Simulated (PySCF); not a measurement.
Isomers of C8H10. Method: TDDFT CAM-B3LYP/def2-SVPD, vertical, gas phase, core orbitals frozen in the response (PySCF). Geometries: GFN2-xTB; one conformer of each isolated species. Triplets are in the Tamm–Dancoff approximation.

A. `C[C@]12C=C[C@H](C=C1)C2`
B. `C=CC1=C(C=C)CC1`
C. `CC1=CC=CC=CC1`

Lowest singlet levels (six at most, fewer where fewer were computed) with oscillator strengths:

1. 266 nm (f 0.899); 205 nm (f 0.023); 200 nm (f 0.015); 198 nm (f 0.002); 192 nm (f 0.000); 188 nm (f 0.003); T1 2.46 eV
2. 244 nm (f 0.000); 203 nm (f 0.035); 191 nm (f 0.018); 175 nm (f 0.042); 174 nm (f 0.000); 172 nm (f 0.189); T1 3.48 eV
3. 258 nm (f 0.113); 233 nm (f 0.015); 198 nm (f 0.001); 191 nm (f 0.353); 183 nm (f 0.028); 182 nm (f 0.017); T1 3.22 eV

Task: Match each spectrum to its molecule.

Result: 1 = B, 2 = A, 3 = C.
- A: S1 at 5.08 eV, HOMO→LUMO (98%); Löwdin shares by element: HOMO carbon 86% or more; LUMO carbon 64% or more (atoms not listed hold the other 36%); HOMO -7.72 and LUMO 0.73 eV; point group Cs, 2 of its 6 listed states under f = 0.0005.
- B: S1 at 4.67 eV, HOMO→LUMO (98%); Löwdin shares by element: HOMO carbon 66% or more (atoms not listed hold the other 34%); LUMO carbon 62% or more (atoms not listed hold the other 38%); HOMO -7.17 and LUMO -0.36 eV; point group C2v, 1 of its 6 listed states under f = 0.0005.
- C: S1 at 4.81 eV, HOMO→LUMO (95%); Löwdin shares by element: HOMO carbon 62% or more (atoms not listed hold the other 38%); LUMO carbon 66% or more (atoms not listed hold the other 34%); HOMO -7.48 and LUMO 0.33 eV.
B and C have S1 within 0.15 eV of each other; their strongest listed levels stand at 4.67 eV (f 0.899) and 6.50 eV (f 0.353).

Cost: 3 timed runs behind this (TDDFT CAM-B3LYP/def2-SVPD; inputs of 18 atoms) took 44 to 96 s of wall time each, on one thread of Arm Neoverse N1 (where recorded). Some hosts were shared with other jobs.
